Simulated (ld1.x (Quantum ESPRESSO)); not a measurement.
## Building the TM potential for Nd (PBE, scalar-relativistic).

The input file (ld1.x (Quantum ESPRESSO) 7.5):

```
&input
   title='Nd', zed=60., rel=1, dft='PBE', iswitch=3,
   config='[Xe] 4f3 5d0 6s0 6p0',
   nld=4, rlderiv=3.60, eminld=-4.0, emaxld=5.0, deld=0.02
 /
 &inputp
   pseudotype=2, tm=.true., lloc=-1, rcloc=3.00,
   nlcc=.false.,
   file_pseudopw='Nd.UPF', file_wfcaegen='ae.wfc', file_wfcncgen='nc.wfc', file_beta='beta', file_chi='chi'
 /
4
6S  1  0   0.00   0.00  2.80  2.80  0.0
6P  2  1   0.00   0.00  3.25  3.25  0.0
5D  3  2   0.00   0.00  3.30  3.30  0.0
4F  4  3   3.00   0.00  1.55  1.55  0.0
 &test
   configts(1)='4f3 5d0 6s0 6p0'
 /
```

Command:

```bash
ld1.x < Nd.in > Nd.out
```

Output (shortened: banner, matrices, multipoles, cross overlaps and the repeated all-electron block are left out):

```
[... start of the log left out ...]
     s(3D/3D) =  1.000000  <r> =   0.2418  <r2> =    0.0688  r(max) =   0.1956
     s(5S/5S) =  1.000000  <r> =   1.4357  <r2> =    2.3102  r(max) =   1.3076
     s(5P/5P) =  1.000000  <r> =   1.6445  <r2> =    3.0473  r(max) =   1.4632
     s(4D/4D) =  1.000000  <r> =   0.7032  <r2> =    0.5732  r(max) =   0.6176
     s(4F/4F) =  1.000000  <r> =   0.9726  <r2> =    1.2153  r(max) =   0.6493
     s(5D/5D) =  1.000000  <r> =   2.2678  <r2> =    5.8752  r(max) =   1.9264
     s(6S/6S) =  1.000000  <r> =   3.2726  <r2> =   11.8967  r(max) =   3.0592
     s(6P/6P) =  1.000000  <r> =   3.8117  <r2> =   16.1790  r(max) =   3.5543

     ------------------------ End of All-electron run ------------------------

     --------------------- Generating NC pseudopotential ---------------------

      Generating local potential from pseudized AE potential:
      Matching radius rcloc =   3.0000

      Local pseudo, rcloc= 3.021 Estimated cut-off energy=     2.47 Ry

      Wfc   6S  rcut= 2.803  Using Troullier-Martins method

      Wfc   6P  rcut= 3.257  Using Troullier-Martins method

      Wfc   5D  rcut= 3.339  Using Troullier-Martins method

      Wfc   4F  rcut= 1.538  Using Troullier-Martins method

     ------------------- End of pseudopotential generation -------------------

     Computing logarithmic derivative in   3.62163

 %%%%%%%%%%%%%%%%%%%%%%%%%%%%%%%%%%%%%%%%%%%%%%%%%%%%%%%%%%%%%%%%%%%%%%%%%%%%%%
     Error in routine run_pseudo (1):
     Errors in PS-KS equation
 %%%%%%%%%%%%%%%%%%%%%%%%%%%%%%%%%%%%%%%%%%%%%%%%%%%%%%%%%%%%%%%%%%%%%%%%%%%%%%

     stopping ...
```

The run stopped because the pseudo-atom solver did not find the valence states with the expected number of nodes, which is the usual sign of a ghost state.

The run took about 0.47 s on one core of a shared server CPU.
